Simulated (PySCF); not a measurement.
PySCF job for Al(F)(OH)2(HOMe) (CH₆AlFO₃), SMILES OC.[OH][Al]([OH])[F] (of its parts, which are bonded in the computed structure), neutral, multiplicity 1, TDA-B3LYP/def2-SVPD. Coordinates come from a PBE0-D3(BJ)/def2-SVP optimisation. The values are those of a single conformer.

```python
import numpy as np
from pyscf import gto, scf, dft, tdscf

mol = gto.M(
    atom='''
    Al   -0.09409950    0.56102977   -0.26182165
    F     1.19219939    1.61947784   -0.45151412
    O    -1.04892593    0.78457494    1.14688034
    H    -1.06835704    1.61071746    1.62975309
    O    -0.77116101   -0.10238710   -1.70694229
    H    -0.95035490    0.38627922   -2.50952407
    C     0.27368433   -1.93795681    1.30248310
    O     0.57177920   -1.21478158    0.10952116
    H    -0.74697243   -2.34434482    1.26678380
    H     0.32846423   -1.22024013    2.12783242
    H     1.00738613   -2.74472756    1.43823175
    H     0.26768922   -1.66788114   -0.69634054
    ''',
    basis='def2-SVPD',
    charge=0,
    spin=0,
    max_memory=1600,
    verbose=4,
)
mf = dft.RKS(mol, xc='b3lyp').density_fit(auxbasis='def2-universal-jkfit')
mf.grids.level = 3
mf.conv_tol = 1e-9
mf.max_cycle = 100
mf.kernel()
mf.grids = dft.Grids(mol).set(level=1).build(with_non0tab=True)  # coarser grid for the response kernel
td = tdscf.TDA(mf)
td.singlet = True
td.nstates = 10
td.conv_tol = 1e-4
td.kernel(x0=td.get_init_guess(mf, 15))
td.analyze()
tt = tdscf.TDA(mf)
tt.singlet = False
tt.nstates = 4
tt.conv_tol = 1e-4
tt.kernel(x0=tt.get_init_guess(mf, 9))
tt.analyze(verbose=3)
```

Program output:

```
PySCF version 2.14.0

[INPUT] verbose = 4
[INPUT] num. atoms = 12
[INPUT] num. electrons = 58
[INPUT] charge = 0
[INPUT] spin (= nelec alpha-beta = 2S) = 0
[INPUT] symmetry False subgroup None
[INPUT] Mole.unit = angstrom
[INPUT] Symbol           X                Y                Z      unit          X                Y                Z       unit  Magmom
[INPUT]  1 Al    -0.094099500000   0.561029770000  -0.261821650000 AA   -0.177822283459   1.060192613028  -0.494771211982 Bohr   0.0
[INPUT]  2 F      1.192199390000   1.619477840000  -0.451514120000 AA    2.252930332974   3.060369582402  -0.853238028174 Bohr   0.0
[INPUT]  3 O     -1.048925930000   0.784574940000   1.146880340000 AA   -1.982182732655   1.482631760797   2.167289740248 Bohr   0.0
[INPUT]  4 H     -1.068357040000   1.610717460000   1.629753090000 AA   -2.018902208851   3.043814863455   3.079786990764 Bohr   0.0
[INPUT]  5 O     -0.771161010000  -0.102387100000  -1.706942290000 AA   -1.457283106843  -0.193483577688  -3.225653438538 Bohr   0.0
[INPUT]  6 H     -0.950354900000   0.386279220000  -2.509524070000 AA   -1.795910482138   0.729961933411  -4.742313195304 Bohr   0.0
[INPUT]  7 C      0.273684330000  -1.937956810000   1.302483100000 AA    0.517188428285  -3.662207612136   2.461336340874 Bohr   0.0
[INPUT]  8 O      0.571779200000  -1.214781580000   0.109521160000 AA    1.080506091723  -2.295604487366   0.206964997245 Bohr   0.0
[INPUT]  9 H     -0.746972430000  -2.344344820000   1.266783800000 AA   -1.411573315301  -4.430169651343   2.393874441036 Bohr   0.0
[INPUT] 10 H      0.328464230000  -1.220240130000   2.127832420000 AA    0.620707436416  -2.305919651904   4.021020512770 Bohr   0.0
[INPUT] 11 H      1.007386130000  -2.744727560000   1.438231750000 AA    1.903683887385  -5.186783374946   2.717864111154 Bohr   0.0
[INPUT] 12 H      0.267689220000  -1.667881140000  -0.696340540000 AA    0.505859312298  -3.151838562927  -1.315892910032 Bohr   0.0

nuclear repulsion = 330.860552141573
number of shells = 78
number of NR pGTOs = 264
number of NR cGTOs = 184
basis = def2-SVPD
ecp = {}


[settings echo left out]
init E= -609.765615580046
  HOMO = -0.390131909784145  LUMO = -0.0792150191722918  gap/eV = 8.46048
cycle= 1 E= -609.279895843139  delta_E= 0.486  |g|= 1.28  |ddm|= 4.89
  HOMO = -0.111085341159566  LUMO = -0.00296985880519696  gap/eV = 2.94197
cycle= 2 E= -608.612116034089  delta_E= 0.668  |g|= 2.25  |ddm|= 3.78
  HOMO = -0.322336353349046  LUMO = -0.028027773539872  gap/eV = 8.00854
cycle= 3 E= -609.577599906577  delta_E= -0.965  |g|= 0.147  |ddm|= 2.18
  HOMO = -0.29830457987431  LUMO = -0.0247918686519402  gap/eV = 7.44266
cycle= 4 E= -609.579842348003  delta_E= -0.00224  |g|= 0.111  |ddm|= 0.315
  HOMO = -0.301720321465778  LUMO = -0.0233031370605108  gap/eV = 7.57612
cycle= 5 E= -609.581917500945  delta_E= -0.00208  |g|= 0.00998  |ddm|= 0.0973
  HOMO = -0.301856816504077  LUMO = -0.0234543465298542  gap/eV = 7.57572
cycle= 6 E= -609.581933782682  delta_E= -1.63e-05  |g|= 0.00407  |ddm|= 0.0202
  HOMO = -0.30214455057272  LUMO = -0.0235650053147007  gap/eV = 7.58054
cycle= 7 E= -609.581936921221  delta_E= -3.14e-06  |g|= 0.00111  |ddm|= 0.00425
  HOMO = -0.30221208620245  LUMO = -0.0235607977274821  gap/eV = 7.58249
cycle= 8 E= -609.581937111549  delta_E= -1.9e-07  |g|= 0.000414  |ddm|= 0.00114
  HOMO = -0.302233608452942  LUMO = -0.0235620567343409  gap/eV = 7.58304
cycle= 9 E= -609.58193714542  delta_E= -3.39e-08  |g|= 6.03e-05  |ddm|= 0.00048
  HOMO = -0.302233089894814  LUMO = -0.0235633058060909  gap/eV = 7.58299
cycle= 10 E= -609.581937146175  delta_E= -7.56e-10  |g|= 1.36e-05  |ddm|= 9.97e-05
  HOMO = -0.302232853995521  LUMO = -0.023562772090334  gap/eV = 7.58300
Extra cycle  E= -609.581937146131  delta_E= 4.41e-11  |g|= 2.1e-05  |ddm|= 4.11e-05
converged SCF energy = -609.581937146131
tot grids = 47208


******** <class 'pyscf.tdscf.rks.TDA'> for <class 'pyscf.df.df_jk.DFRKS'> ********
nstates = 10 singlet
deg_eia_thresh = 1.000e-03
wfnsym = None
conv_tol = 0.0001
eigh lindep = 1e-12
eigh level_shift = 0
eigh max_cycle = 100


Excitation energies (eV)
[6.62461952 7.08931645 7.27278994 7.64993377 7.70244598 7.89581841
 8.11964417 8.27949049 8.32791149 8.35355191]

** Singlet excitation energies and oscillator strengths **
Excited State   1:      6.62462 eV    187.16 nm  f=0.0128
      29 -> 30        0.69523
Excited State   2:      7.08932 eV    174.89 nm  f=0.0567
      28 -> 30       -0.68656
Excited State   3:      7.27279 eV    170.48 nm  f=0.0377
      27 -> 30       -0.68716
Excited State   4:      7.64993 eV    162.07 nm  f=0.0885
      26 -> 30       -0.67322
      29 -> 32       -0.12717
Excited State   5:      7.70245 eV    160.97 nm  f=0.0116
      26 -> 30       -0.10838
      29 -> 31        0.61181
      29 -> 32        0.26695
Excited State   6:      7.89582 eV    157.03 nm  f=0.0159
      26 -> 30        0.10770
      28 -> 30       -0.10207
      28 -> 31       -0.20849
      29 -> 31        0.25610
      29 -> 32       -0.55644
      29 -> 33        0.17388
Excited State   7:      8.11964 eV    152.70 nm  f=0.0029
      28 -> 31       -0.57534
      28 -> 32       -0.12852
      29 -> 31       -0.15643
      29 -> 32        0.25068
      29 -> 33        0.21076
Excited State   8:      8.27949 eV    149.75 nm  f=0.0053
      25 -> 30       -0.55015
      25 -> 31       -0.12170
      27 -> 31       -0.32320
      27 -> 32       -0.11872
      28 -> 32        0.19750
Excited State   9:      8.32791 eV    148.88 nm  f=0.0153
      25 -> 30       -0.39004
      27 -> 31        0.38835
      27 -> 32        0.26513
      28 -> 32       -0.28298
Excited State  10:      8.35355 eV    148.42 nm  f=0.0024
      27 -> 31       -0.25148
      27 -> 32       -0.20127
      28 -> 32       -0.44255
      28 -> 33        0.13188
      29 -> 33       -0.37642

** Transition electric dipole moments (AU) **
state          X           Y           Z        Dip. S.      Osc.
  1        -0.0096     -0.0213      0.2803      0.0791      0.0128
  2        -0.5414      0.0893     -0.1592      0.3264      0.0567
  3        -0.3361      0.1488      0.2764      0.2115      0.0377
  4        -0.0703     -0.6717      0.1275      0.4724      0.0885
  5        -0.0215     -0.1039     -0.2239      0.0614      0.0116
  6         0.2794     -0.0133      0.0616      0.0820      0.0159
  7         0.0926      0.0725      0.0248      0.0144      0.0029
  8         0.0726     -0.0103     -0.1444      0.0262      0.0053
  9        -0.1412     -0.1923      0.1336      0.0748      0.0153
 10        -0.0470      0.0919     -0.0360      0.0120      0.0024

** Transition velocity dipole moments (imaginary part, AU) **
state          X           Y           Z        Dip. S.      Osc.
  1        -0.0018     -0.0098      0.0487      0.0025      0.0068
  2        -0.1226      0.0191     -0.0365      0.0167      0.0428
  3        -0.0755      0.0343      0.0690      0.0116      0.0290
  4        -0.0194     -0.1509      0.0248      0.0238      0.0563
  5        -0.0080     -0.0189     -0.0435      0.0023      0.0055
  6         0.0681     -0.0104      0.0140      0.0049      0.0114
  7         0.0296      0.0175      0.0057      0.0012      0.0027
  8         0.0019      0.0031     -0.0385      0.0015      0.0033
  9        -0.0576     -0.0410      0.0369      0.0064      0.0139
 10        -0.0139      0.0230     -0.0118      0.0009      0.0019

** Transition magnetic dipole moments (imaginary part, AU) **
state          X           Y           Z
  1        -0.4135     -0.7679      0.1667
  2         0.4441     -0.1601     -0.1058
  3        -0.8013     -0.0647     -0.1785
  4         0.2672     -0.0148     -0.5783
  5         0.0854      0.2939     -0.0780
  6        -0.1006     -0.0381      0.1382
  7        -0.1304     -0.0710      0.0155
  8         0.2115     -0.3674     -0.0771
  9        -0.2768     -0.4613     -0.2748
 10         0.0599     -0.1793      0.1218


******** <class 'pyscf.tdscf.rks.TDA'> for <class 'pyscf.df.df_jk.DFRKS'> ********
nstates = 4 triplet
deg_eia_thresh = 1.000e-03
wfnsym = None
conv_tol = 0.0001
eigh lindep = 1e-12
eigh level_shift = 0
eigh max_cycle = 100


Excitation energies (eV)
[6.42825475 6.82122927 7.04615826 7.35619508]

** Triplet excitation energies and oscillator strengths **
Excited State   1:      6.42825 eV    192.87 nm  f=0.0000
Excited State   2:      6.82123 eV    181.76 nm  f=0.0000
Excited State   3:      7.04616 eV    175.96 nm  f=0.0000
Excited State   4:      7.35620 eV    168.54 nm  f=0.0000
```

The calculation finished and met its thresholds.

Cost: about 3 core-minutes (a rough figure).
